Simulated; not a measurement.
[Co(en)(ox)2]2- (C₆H₈CoN₂O₈²⁻). Charge -2, multiplicity 4. Geometry r2SCAN-D4/def2-SVP.

Cartesian coordinates in Å:
```
Co 0.588 0.555 -0.368
N -0.243 -1.519 -0.586
C -0.957 -1.893 0.607
C -1.780 -0.693 1.104
N -0.904 0.433 1.305
H -0.741 -1.587 -1.469
H 0.722 -1.850 -0.639
H -1.620 -2.784 0.498
H -0.204 -2.142 1.376
H -2.499 -0.412 0.315
H -2.375 -0.989 2.000
H -0.415 0.491 2.193
H -1.268 1.332 0.984
O 0.643 0.411 -2.406
C -0.265 1.047 -3.066
O -0.408 1.044 -4.292
C -1.274 1.865 -2.159
O -2.250 2.425 -2.663
O -0.959 1.860 -0.908
O 2.156 -0.729 0.160
C 2.885 -0.342 1.152
O 3.745 -1.011 1.729
C 2.579 1.141 1.618
O 3.265 1.658 2.502
O 1.579 1.689 1.014
```

Single mean-field runs in def2-TZVP are fitted with def2-universal-jkfit. A multiply charged anion in the gas phase is held together partly by the finite basis. At PBE-D4/def2-SVP, PBE-D4/def2-TZVP, r2SCAN-D4/def2-TZVP, PBE0-D4/def2-SVP and others the highest occupied level of the charge -2 quartet lies above zero (up to 4.00 eV). The electron is either unbound and held by the finite basis, or the level is raised by self-interaction error.

Estimate the α-spin orbital energies around the gap (eV) with PBE-D4/def2-SVP, PBE-D4/def2-TZVP, r2SCAN-D4/def2-TZVP, PBE0-D4/def2-SVP, PBE0-D4/def2-TZVP.


```csv
orbital,PBE-D4/def2-SVP,PBE-D4/def2-TZVP,r2SCAN-D4/def2-TZVP,PBE0-D4/def2-SVP,PBE0-D4/def2-TZVP
HOMO−5,2.49,1.80,1.19,0.03,-0.50
HOMO−4,2.52,1.82,1.21,0.16,-0.34
HOMO−3,2.77,2.07,1.73,0.84,0.32
HOMO−2,2.86,2.17,1.81,1.04,0.49
HOMO−1,3.03,2.36,1.87,1.04,0.49
HOMO,3.71,3.04,2.45,1.38,0.86
LUMO,6.06,5.33,5.88,6.82,6.06
LUMO+1,6.47,5.74,5.88,7.33,6.67
LUMO+2,6.47,5.78,5.97,7.34,6.76
LUMO+3,6.97,6.15,6.79,7.83,6.99
LUMO+4,7.41,6.58,7.17,8.15,7.35
LUMO+5,7.52,6.60,7.23,8.35,7.37
β HOMO,4.00,3.25,2.73,1.31,0.77
β LUMO,5.06,4.31,4.81,6.82,6.07
```

Wall time of the runs with 25 atoms in the input: PBE-D4/def2-SVP single point, 9.5 s; PBE-D4/def2-TZVP single point, 21 s; PBE0-D4/def2-SVP single point, 31 s; r2SCAN-D4/def2-TZVP single point, 42 s; PBE0-D4/def2-TZVP single point, 90 s. They ran on 8 threads of Intel Xeon Platinum 8488C. Launch command: `dft run in.yaml --threads 8 --pin off --events-out ev --progress --plain --max-ram 19148MiB`. This isn't a like-for-like benchmark. The hosts were shared, so the times are rough. The program was a development build.
